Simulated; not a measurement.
Relaxation of C2H10Ge2 (intended: SMILES [CH3][GeH]([CH3])[GeH3]; flat 2D drawing taken as the geometry). Method: B3LYP (VWN5)-D3(BJ)/def2-TZVP, restricted.

Input:
```yaml
crystal:
  periodic: [false, false, false]
  atoms:
    - { symbol: C, position_ang: [0.0557, 1.508, 0.0] }
    - { symbol: Ge, position_ang: [0.0274, -0.5849, 0.0] }
    - { symbol: C, position_ang: [2.1203, -0.6132, 0.0] }
    - { symbol: Ge, position_ang: [-2.0655, -0.5566, 0.0] }
    - { symbol: H, position_ang: [1.1584, 1.6283, 0.0] }
    - { symbol: H, position_ang: [-1.0434, 1.6581, 0.0] }
    - { symbol: H, position_ang: [0.0707, 2.6172, 0.0] }
    - { symbol: H, position_ang: [0.0065, -2.1344, 0.0] }
    - { symbol: H, position_ang: [2.2704, 0.4859, 0.0] }
    - { symbol: H, position_ang: [2.1053, -1.7223, 0.0] }
    - { symbol: H, position_ang: [3.2295, -0.6281, 0.0] }
    - { symbol: H, position_ang: [-2.0864, -2.1064, 0.0] }
    - { symbol: H, position_ang: [-2.2336, 0.9842, 0.0] }
    - { symbol: H, position_ang: [-3.6153, -0.5357, 0.0] }
basis:
  gaussian: { orbitals: def2-TZVP }
hamiltonian:
  xc: b3lyp5
  dispersion: d3bj
magnetization:
  spin_polarized: false
relax:
  f_tol: 0.004
  max_steps: 150
  escape_saddle: false
```

Output:

```
[...]
these checks for a lower state are left out or cut short: starts, cluster_reference, orbital_swaps, neighbouring_geometries, increment
integrals: 0.18 GiB planned
1578 factors; their error is unknown
mean field: 1.56 GiB planned
mean field evaluation 512: about -115267.1897 eV, gradient 6.7e-1 eV
mean field -115267.60366728 eV, -4236.0063035847 hartree, gradient 2.7e-5 eV, S^2 0.000000; 0 other end points of the search recorded, 0 dependent functions left out
the calculation of the forces begins
reference -115267.60398831 eV, -4236.0063153823 hartree; 43, 43 occupied and 175, 175 virtual orbitals, 1578 factors
relax step  66: F+E_penalty+E_count = -115268.08796396 eV  Δ(F+E_penalty+E_count) = -5.825e-5 eV  max|allowed force component| = 1.040e-2 eV/Å  Δτ_max = 0.0172 Å  (32 SCF iters, accepted)
these checks for a lower state are left out or cut short: starts, cluster_reference, orbital_swaps, neighbouring_geometries, increment
integrals: 0.18 GiB planned
1578 factors; their error is unknown
mean field: 1.56 GiB planned
mean field -115267.60340780 eV, -4236.0062940490 hartree, gradient 2.7e-5 eV, S^2 0.000000; 0 other end points of the search recorded, 0 dependent functions left out
the calculation of the forces begins
reference -115267.60372904 eV, -4236.0063058544 hartree; 43, 43 occupied and 175, 175 virtual orbitals, 1578 factors
relax step  67: F+E_penalty+E_count = -115268.08799480 eV  Δ(F+E_penalty+E_count) = -3.084e-5 eV  max|allowed force component| = 1.608e-2 eV/Å  Δτ_max = 0.0310 Å  (32 SCF iters, accepted)
these checks for a lower state are left out or cut short: starts, cluster_reference, orbital_swaps, neighbouring_geometries, increment
integrals: 0.18 GiB planned
1578 factors; their error is unknown
mean field: 1.56 GiB planned
mean field -115267.60288204 eV, -4236.0062747277 hartree, gradient 2.6e-5 eV, S^2 0.000000; 0 other end points of the search recorded, 0 dependent functions left out
the calculation of the forces begins
reference -115267.60320337 eV, -4236.0062865364 hartree; 43, 43 occupied and 175, 175 virtual orbitals, 1578 factors
relax step  68: F+E_penalty+E_count = -115268.08799634 eV  Δ(F+E_penalty+E_count) = -1.543e-6 eV  max|allowed force component| = 4.023e-2 eV/Å  Δτ_max = 0.0333 Å  (32 SCF iters, accepted)
these checks for a lower state are left out or cut short: starts, cluster_reference, orbital_swaps, neighbouring_geometries, increment
integrals: 0.18 GiB planned
1578 factors; their error is unknown
mean field: 1.56 GiB planned
mean field -115267.60310879 eV, -4236.0062830606 hartree, gradient 2.6e-5 eV, S^2 0.000000; 0 other end points of the search recorded, 0 dependent functions left out
the calculation of the forces begins
reference -115267.60343010 eV, -4236.0062948686 hartree; 43, 43 occupied and 175, 175 virtual orbitals, 1578 factors
relax step  69: F+E_penalty+E_count = -115268.08804080 eV  Δ(F+E_penalty+E_count) = -4.446e-5 eV  max|allowed force component| = 1.997e-2 eV/Å  Δτ_max = 0.0078 Å  (33 SCF iters, accepted)
these checks for a lower state are left out or cut short: starts, cluster_reference, orbital_swaps, neighbouring_geometries, increment
integrals: 0.18 GiB planned
1578 factors; their error is unknown
mean field: 1.56 GiB planned
mean field evaluation 544: about -115267.6031 eV, gradient 1.7e-5 eV
mean field -115267.60308090 eV, -4236.0062820354 hartree, gradient 1.7e-5 eV, S^2 0.000000; 0 other end points of the search recorded, 0 dependent functions left out
the calculation of the forces begins
reference -115267.60340221 eV, -4236.0062938434 hartree; 43, 43 occupied and 175, 175 virtual orbitals, 1578 factors
relax step  70: F+E_penalty+E_count = -115268.08805843 eV  Δ(F+E_penalty+E_count) = -1.763e-5 eV  max|allowed force component| = 6.192e-3 eV/Å  Δτ_max = 0.0029 Å  (23 SCF iters, accepted)
these checks for a lower state are left out or cut short: starts, cluster_reference, orbital_swaps, neighbouring_geometries, increment
integrals: 0.18 GiB planned
1578 factors; their error is unknown
mean field: 1.56 GiB planned
mean field -115267.60294996 eV, -4236.0062772236 hartree, gradient 2.6e-5 eV, S^2 0.000000; 0 other end points of the search recorded, 0 dependent functions left out
the calculation of the forces begins
reference -115267.60327132 eV, -4236.0062890332 hartree; 43, 43 occupied and 175, 175 virtual orbitals, 1578 factors
relax step  71: F+E_penalty+E_count = -115268.08806922 eV  Δ(F+E_penalty+E_count) = -1.079e-5 eV  max|allowed force component| = 1.564e-3 eV/Å  Δτ_max = 0.0101 Å  (33 SCF iters, accepted)
these checks for a lower state are left out or cut short: starts, cluster_reference, orbital_swaps, neighbouring_geometries, increment
integrals: 0.18 GiB planned
1578 factors; their error is unknown
mean field: 1.56 GiB planned
mean field -115267.60264734 eV, -4236.0062661025 hartree, gradient 2.6e-5 eV, S^2 0.000000; 0 other end points of the search recorded, 0 dependent functions left out
the calculation of the forces begins
reference -115267.60296888 eV, -4236.0062779188 hartree; 43, 43 occupied and 175, 175 virtual orbitals, 1578 factors
relax step  72: F+E_penalty+E_count = -115268.08807874 eV  Δ(F+E_penalty+E_count) = -9.526e-6 eV  max|allowed force component| = 2.480e-3 eV/Å  Δτ_max = 0.0251 Å  (32 SCF iters, accepted)
these checks for a lower state are left out or cut short: starts, cluster_reference, orbital_swaps, neighbouring_geometries, increment
integrals: 0.18 GiB planned
1578 factors; their error is unknown
mean field: 1.56 GiB planned
mean field -115267.60259456 eV, -4236.0062641627 hartree, gradient 2.6e-5 eV, S^2 0.000000; 0 other end points of the search recorded, 0 dependent functions left out
the calculation of the forces begins
reference -115267.60291617 eV, -4236.0062759818 hartree; 43, 43 occupied and 175, 175 virtual orbitals, 1578 factors
relax step  73: F+E_penalty+E_count = -115268.08807943 eV  Δ(F+E_penalty+E_count) = -6.902e-7 eV  max|allowed force component| = 5.656e-3 eV/Å  Δτ_max = 0.0093 Å  (33 SCF iters, accepted)
these checks for a lower state are left out or cut short: starts, cluster_reference, orbital_swaps, neighbouring_geometries, increment
integrals: 0.18 GiB planned
1578 factors; their error is unknown
mean field: 1.56 GiB planned
mean field -115267.60263498 eV, -4236.0062656484 hartree, gradient 2.2e-5 eV, S^2 0.000000; 0 other end points of the search recorded, 0 dependent functions left out
the calculation of the forces begins
reference -115267.60295657 eV, -4236.0062774665 hartree; 43, 43 occupied and 175, 175 virtual orbitals, 1578 factors
relax step  74: F+E_penalty+E_count = -115268.08808257 eV  Δ(F+E_penalty+E_count) = -3.134e-6 eV  max|allowed force component| = 1.425e-3 eV/Å  Δτ_max = 0.0033 Å  (24 SCF iters, accepted)
integrals: 0.18 GiB planned
1578 factors; their error is unknown
mean field: 1.56 GiB planned
mean field evaluation 576: about -115245.7246 eV, gradient 9.1e1 eV
mean field -115267.60263498 eV, -4236.0062656484 hartree, gradient 2.6e-5 eV, S^2 0.000000; 1 other end points of the search recorded, 0 dependent functions left out
the calculation of the forces begins
reference -115267.60295657 eV, -4236.0062774665 hartree; 43, 43 occupied and 175, 175 virtual orbitals, 1578 factors
Total energy: -115268.08840415 eV, -4236.0241173361 hartree
Atom 0 at    -0.324930     2.370984    -0.234817 Å, force     0.000386    -0.000852     0.000634 eV/Å
Atom 1 at     0.209276    -1.712320    -0.518891 Å, force     0.000085    -0.000424     0.000868 eV/Å
Atom 2 at     1.738238    -0.756044     0.285805 Å, force     0.000762    -0.000012    -0.000464 eV/Å
Atom 3 at    -1.835761    -1.762974     0.549951 Å, force    -0.000617     0.000416    -0.000940 eV/Å
Atom 4 at     0.745867     2.528133    -0.361814 Å, force    -0.000841    -0.000195     0.000258 eV/Å
Atom 5 at    -0.535564     2.107127     0.801181 Å, force     0.000516     0.000343    -0.001425 eV/Å
Atom 6 at    -0.858271     3.285930    -0.490187 Å, force    -0.000164     0.000171    -0.000167 eV/Å
Atom 7 at     0.725069    -3.078915    -1.046301 Å, force     0.000397     0.000178    -0.000221 eV/Å
Atom 8 at     1.392442     0.119454     0.830846 Å, force    -0.000305     0.000021     0.000037 eV/Å
Atom 9 at     2.281530    -1.418918     0.959448 Å, force    -0.000093    -0.000105    -0.000034 eV/Å
Atom 10 at     2.416051    -0.436181    -0.506874 Å, force     0.000082     0.000234     0.000037 eV/Å
Atom 11 at    -2.931320    -2.455461    -0.298448 Å, force    -0.000395    -0.000202     0.000352 eV/Å
Atom 12 at    -0.656953     1.562463    -0.884517 Å, force     0.000375     0.000688     0.000590 eV/Å
Atom 13 at    -2.365673    -0.353178     0.914616 Å, force    -0.000189    -0.000260     0.000475 eV/Å
Dipole moment:     0.257085     0.093535     0.011530 e Å
```

Vibrations at the relaxed geometry, end of the output:

```
Atom 6 at    -0.858271     3.285930    -0.490187 Å, force    -0.000163     0.000172    -0.000191 eV/Å
Atom 7 at     0.725069    -3.078915    -1.046301 Å, force     0.000362     0.000174    -0.000228 eV/Å
Atom 8 at     1.392442     0.119454     0.830846 Å, force    -0.000369     0.000027     0.000153 eV/Å
Atom 9 at     2.281530    -1.418918     0.959448 Å, force    -0.000156    -0.000048     0.000147 eV/Å
Atom 10 at     2.416050    -0.436181    -0.506874 Å, force     0.000034     0.000277     0.000043 eV/Å
Atom 11 at    -2.931320    -2.455461    -0.298448 Å, force    -0.000339    -0.000335     0.000302 eV/Å
Atom 12 at    -0.656953     1.562463    -0.884517 Å, force     0.000192     0.000992     0.000612 eV/Å
Atom 13 at    -2.365673    -0.353178     0.914616 Å, force    -0.000046    -0.000228     0.000375 eV/Å
Dipole moment:     0.257075     0.093539     0.011539 e Å
Vibrations: 19.08 40.96 49.04 69.27 77.06 92.25 109.83 118.94 229.78 266.20 382.76 462.99 494.39 577.31 654.98 755.16 870.97 875.58 1258.68 1337.72 1340.40 1345.00 1457.36 1458.76 1554.75 1557.22 2059.18 2064.13 2088.28 3029.33 3044.06 3116.25 3130.29 3131.68 3136.24 3146.05 cm⁻¹, zero-point energy 2.814561 eV
```

Outcome: it ends as a complex of CH6Ge2 + CH4 (closest contact H5···H9 2.8 Å), SMILES C.[CH3][GeH]=[GeH2]; very flat minimum (lowest mode 19 cm⁻¹; its symmetry is not resolved). The run left the plane of its flat start without a push: numerical noise or an electronic solution of lower symmetry broke it. Distances between the pieces and their soft modes are only loosely converged. Another start of this set ends 27.7 kcal/mol lower at this level (the intended structure, SMILES [CH3][GeH]([CH3])[GeH3]; Cs). Bonds are judged by distance (1.2 times the sum of covalent radii, 1.32 for bridging hydrogen, 1.5 where pieces are held stiffly; atoms across a flat four-ring of two O, N, S or halogen bridges, and doubly bridged s-block atoms, are not joined). Atom labels in these lines count from 1, the log counts from 0.
